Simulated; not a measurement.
All-electron atom: Tl73+ in [He] 2s2 2p4. All-electron calculation, scalar-relativistic Kohn-Sham, PBE, spin-polarised, spherical densities, finite nucleus; open shells are filled with parallel spins first (spin-orbit coupling, left out, can overturn this in heavy ions); Fermi nuclear charge, rms radius 5.4759 fm. Program: a radial shooting solver on a logarithmic mesh with Libxc functionals.

Local quantities along the radius. ELF = 1/(1 + alpha^2) is the electron localisation function; alpha = (tau - tau_W)/tau_unif compares the Pauli kinetic energy density with that of the uniform gas (summed over spins); s = |grad rho|/(2 (3 pi^2)^(1/3) rho^(4/3)) is the reduced gradient; -r V(r) is the screened charge that the Kohn-Sham potential of spin up presents (atomic units). tau is taken from the large components.

| r (bohr) | ELF | alpha | s | -r V(r) |
|---|---|---|---|---|
| 0.001179 | 1.000 | 0.01333 | 0.8432 | 80.77 |
| 0.001463 | 1.000 | 0.01443 | 0.7682 | 80.70 |
| 0.001802 | 1.000 | 0.01591 | 0.7118 | 80.61 |
| 0.002236 | 1.000 | 0.01805 | 0.6678 | 80.50 |
| 0.002753 | 1.000 | 0.02099 | 0.6382 | 80.37 |
| 0.003417 | 0.999 | 0.02543 | 0.6198 | 80.21 |
| 0.00424 | 0.999 | 0.03220 | 0.6138 | 80.01 |
| 0.005221 | 0.998 | 0.04247 | 0.6200 | 79.79 |
| 0.006479 | 0.996 | 0.06016 | 0.6397 | 79.52 |
| 0.008042 | 0.992 | 0.09171 | 0.6743 | 79.20 |
| 0.009901 | 0.978 | 0.1489 | 0.7224 | 78.84 |
| 0.01229 | 0.933 | 0.2678 | 0.7845 | 78.43 |
| 0.01525 | 0.791 | 0.5143 | 0.8428 | 77.97 |
| 0.01878 | 0.524 | 0.9534 | 0.8499 | 77.48 |
| 0.0233 | 0.307 | 1.501 | 0.7312 | 76.93 |
| 0.02869 | 0.287 | 1.574 | 0.5129 | 76.40 |
| 0.03561 | 0.460 | 1.084 | 0.3630 | 75.86 |
| 0.0442 | 0.707 | 0.6440 | 0.3805 | 75.32 |
| 0.05441 | 0.836 | 0.4424 | 0.5066 | 74.83 |
| 0.06753 | 0.875 | 0.3780 | 0.7277 | 74.36 |
| 0.08382 | 0.854 | 0.4139 | 1.092 | 73.98 |
| 0.1032 | 0.751 | 0.5754 | 1.726 | 73.69 |
| 0.1281 | 0.465 | 1.072 | 3.078 | 73.53 |
| 0.159 | 0.114 | 2.791 | 6.327 | 73.44 |
| 0.1957 | 0.009 | 10.27 | 15.05 | 73.27 |
| 0.2429 | 0.000 | 64.22 | 46.38 | 73.12 |
| 0.2991 | 0.000 | 656.5 | 179.6 | 73.04 |

On this mesh the ELF has minima near r = 0.026 bohr, which separate the shells, and maxima near 0.068 (0.87).

Self-consistent cycle (total energy in hartree, residual of the potential): 1: -12063.51179, 1e+02; 2: -12066.04874, 8e+01; 3: -12066.73835, 3e-01; 4: -12066.76783, 7e-02; 5: -12066.76559, 1e-03; 6: -12066.76562, 8e-06; 7: -12066.76562, 4e-06; 8: -12066.76562, 2e-06; 9: -12066.76562, 1e-06; 10: -12066.76562, 3e-07; 11: -12066.76562, 1e-07; 12: -12066.76562, 9e-09.

Run time: the calculation behind this needed 0.09 s of wall time on one thread of Intel Xeon Platinum 8488C. The host was shared with other jobs, which can slow a run.
